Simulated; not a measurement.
Mulliken charges of CH5FGaNO (`C[O][Ga]([NH2])[F]`) from ωB97M-V/def2-TZVPP (PBE0-D4/def2-TZVP geometry).

```csv
atom,x (Å),y (Å),z (Å),charge (e)
C1,-0.863,-0.487,-1.713,-0.160
O2,0.216,-0.494,-0.805,-0.400
Ga3,0.148,0.301,0.768,0.716
N4,1.458,0.225,1.996,-0.337
F5,-1.350,1.129,1.158,-0.399
H6,-0.543,-0.037,-2.658,0.111
H7,-1.731,0.070,-1.345,0.110
H8,-1.178,-1.517,-1.914,0.111
H9,2.389,-0.050,1.734,0.123
H10,1.455,0.860,2.776,0.124
```

Question: By hand: the dipole of these point charges (1 e Å = 4.8032 D).

Answer: Σ q r = (0.298, -0.100, -0.087) e Å, of length 0.326 e Å = 1.57 D.

Question: How does the dipole of the full density compare? (An estimate is asked.)

Answer: the program gave: (0.341, 0.019, 0.024) e Å, 1.64 D; the point charges give 0.96 times that, at 29° from its direction.

Point charges leave out the atoms' own dipoles, such as those of lone pairs, and Mulliken's split depends on the basis, so the two needn't agree.

Wall-clock times of runs on this molecule (10 atoms): PBE0-D4/def2-TZVPP single point, 4 s on 2 threads; PBE0-D4/def2-TZVP relaxation, 27 s on one NVIDIA H100 GPU, with 2 threads. The processor was AMD EPYC 7R13. The hosts and some GPUs were shared, so the times are rough. The program was a development build.
